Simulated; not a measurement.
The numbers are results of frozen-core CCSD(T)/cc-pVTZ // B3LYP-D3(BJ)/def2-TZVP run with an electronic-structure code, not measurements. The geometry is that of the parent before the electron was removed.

Input:
```yaml
crystal:
  periodic: [false, false, false]
  atoms:
    - { symbol: B, position_ang: [-2.144837, -0.011565, -0.128106] }
    - { symbol: N, position_ang: [-0.787791, 0.385657, -0.076542] }
    - { symbol: B, position_ang: [0.35606, -0.463199, -0.176433] }
    - { symbol: C, position_ang: [1.816638, 0.091656, -0.106221] }
    - { symbol: H, position_ang: [-2.401286, -1.164998, -0.26824] }
    - { symbol: H, position_ang: [-3.000921, 0.813566, -0.030582] }
    - { symbol: H, position_ang: [-0.605691, 1.374768, 0.043565] }
    - { symbol: H, position_ang: [0.148397, -1.629875, -0.318073] }
    - { symbol: H, position_ang: [2.363645, -0.391566, 0.710605] }
    - { symbol: H, position_ang: [2.364704, -0.178088, -1.015569] }
    - { symbol: H, position_ang: [1.89108, 1.173642, 0.027467] }
basis:
  gaussian: { orbitals: cc-pVTZ }
correlation:
  method: ccsd_t
total_charge: 1
magnetization:
  spin_polarized: true
  initial_magnetization: 1
```

Output:

```
WARN dft: RAYON_NUM_THREADS=2 ignored (pool sized by the plan → 2); use --threads N
Functional definition: HF
1228 factors; integrals over basis functions are off by at most 1.2e-3 eV
mean field evaluation 1: about -3950.6061 eV, gradient 4.1e1 eV
mean field evaluation 2: about -3950.6061 eV, gradient 4.1e1 eV
mean field evaluation 4: about -3958.1378 eV, gradient 4.4e0 eV
mean field evaluation 8: about -3958.3849 eV, gradient 2.7e-1 eV
mean field evaluation 16: about -3950.6043 eV, gradient 4.1e1 eV
mean field evaluation 32: about -3959.8124 eV, gradient 1.6e-6 eV
mean field evaluation 64: about -3958.9005 eV, gradient 3.7e-1 eV
mean field evaluation 96: about -3956.9634 eV, gradient 2.0e0 eV
mean field evaluation 128: about -3954.0763 eV, gradient 2.0e1 eV
mean field evaluation 160: about -3958.8945 eV, gradient 2.4e-1 eV
mean field evaluation 192: about -3956.2742 eV, gradient 4.3e-1 eV
mean field evaluation 224: about -3954.8667 eV, gradient 2.7e-2 eV
mean field -3959.81235272 eV, -145.5204199051 hartree, gradient 1.6e-6 eV, S^2 0.756898; 11 other end points of the search recorded, 0 dependent functions left out
determinant -3959.81235272 eV, -145.5204199051 hartree, with singles and doubles -3975.88909600 eV, -146.1112293236 hartree
determinant -3958.90204225 eV, -145.4869666124 hartree, with singles and doubles -3975.69321872 eV, -146.1040309661 hartree
determinant -3958.38977362 eV, -145.4681410877 hartree, with singles and doubles -3975.28516800 eV, -146.0890353789 hartree
determinant -3959.81235272 eV, -145.5204199051 hartree, with singles and doubles -3975.62381878 eV, -146.1014805656 hartree
determinant -3958.90204225 eV, -145.4869666124 hartree, with singles and doubles -3975.44618467 eV, -146.0949526324 hartree
4 core orbitals not correlated
reference -3959.81235272 eV, -145.5204199051 hartree; 11, 10 occupied and 203, 204 virtual orbitals, 1228 factors
second order -14.31660690 eV of doubles, -0.00000000 eV of singles
cycle   1  -15.81146885 eV  change   -2.8e-6 eV  update   5.3e-6
perturbative correction -0.51112002 eV, -0.0187833143 hartree
Total energy: -3976.13494159 eV, -146.1202639823 hartree
```

Cost: around 90 core-minutes (rough).
